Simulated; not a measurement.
The gradient vanishes at this geometry of ClH4O2Si2 (charge +1).

```xyz
9

Cl     1.3531     1.9514     1.1711
O      1.7821    -0.1789    -1.0199
Si    -1.5088     0.0287    -0.3572
O     -0.2844    -0.7019     0.7805
Si     0.6806     0.5523    -0.1011
H      2.7278     0.0507    -0.9922
H     -1.9530    -0.9906    -1.3393
H     -2.5762     0.7111     0.4147
H     -0.2211    -1.4229     1.4433
```
Charge +1, spin multiplicity 1.

Task: Minimum or saddle, according to PBE-D3(BJ)/def2-TZVP, restricted?

Result: Minimum. Vibrational wavenumbers (cm⁻¹): 98, 119, 206, 224, 247, 271, 365, 422, 464, 574, 602, 670, 751, 765, 888, 909, 998, 2213, 2256, 3566, 3720. The finite-difference Hessian keeps the D3 coordination weights fixed. Another start of this set ends 5.41 kcal/mol lower at this level ([H]/[O+]=[Si](\O)[SiH2]Cl).
